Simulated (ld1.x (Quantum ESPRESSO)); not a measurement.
Debugging a pseudopotential input (protactinium, ld1.x (Quantum ESPRESSO) 7.5)

Command:

```bash
ld1.x < Pa.in > Pa.out
```

Input:

```
&input
   title='Pa', zed=91., rel=2, dft='PBE', iswitch=3, latt=1,
   config='[Rn] 5f2 6d1 7s1.5 7p0.5', rel_dist='average',
   nld=7, rlderiv=3.65, eminld=-5.0, emaxld=5.0, deld=0.02
 /
 &inputp
   pseudotype=2, tm=.true., lloc=0,
   nlcc=.true., new_core_ps=.true., rcore=1.40,
   file_pseudopw='Pa.UPF', file_wfcaegen='ae.wfc', file_wfcncgen='nc.wfc', file_beta='beta', file_chi='chi'
 /
4
6P  2  1   6.00   0.00  1.80  1.80  0.0
6D  3  2   1.00   0.00  3.35  3.35  0.0
5F  4  3   2.00   0.00  1.95  1.95  0.0
6S  1  0   2.00   0.00  2.40  2.40  0.0
 &test
   configts(1)='5f2 6s2 6p6 6d1 7s1.5 7p0.5'
 /
```

Output (end):

```

     Wfc 5F LC norm =  0.99973820 SC norm =  0.00026180 missing  0.00000000

     Wfc 5F LC norm =  0.99975261 SC norm =  0.00024696 missing  0.00000043

      Wfc   6P  rcut= 1.802  Using Troullier-Martins method

      Wfc   6P  rcut= 1.802  Using Troullier-Martins method

      Wfc   6D  rcut= 3.367  Using Troullier-Martins method

      Wfc   6D  rcut= 3.367  Using Troullier-Martins method

      Wfc   5F  rcut= 1.943  Using Troullier-Martins method

      Wfc   5F  rcut= 1.943  Using Troullier-Martins method

     ------------------- End of pseudopotential generation -------------------

 classical turning point too close to mesh           7           1           1
 classical turning point too close to mesh           7           1          -2
     Computing logarithmic derivative in   3.65249

       Warning: n=4, l=3 expected 0 nodes, found 1
       Setting wfc to zero for this iteration
       (This warning will only be printed once per wavefunction)

       Warning: n=3, l=2 expected 0 nodes, found 1
       Setting wfc to zero for this iteration
       (This warning will only be printed once per wavefunction)

       Warning: n=2, l=0 expected 1 nodes, found 0
       Setting wfc to zero for this iteration
       (This warning will only be printed once per wavefunction)

       Warning: n=2, l=1 expected 0 nodes, found 1
       Setting wfc to zero for this iteration
       (This warning will only be printed once per wavefunction)

 %%%%%%%%%%%%%%%%%%%%%%%%%%%%%%%%%%%%%%%%%%%%%%%%%%%%%%%%%%%%%%%%%%%%%%%%%%%%%%
     Error in routine run_pseudo (1):
     Errors in PS-KS equation
 %%%%%%%%%%%%%%%%%%%%%%%%%%%%%%%%%%%%%%%%%%%%%%%%%%%%%%%%%%%%%%%%%%%%%%%%%%%%%%

     stopping ...
```

This input was made by a single change from one that runs to its end. What was changed?

The change: Latter correction switched on. The program stops in the test that follows the generation: "run_pseudo: Errors in PS-KS equation".

Cost: of two timed runs behind this (1 unconverged or failed), the shorter lasted 3.1 s of wall time and the longer 5.6 s, on one thread (processor not recorded).
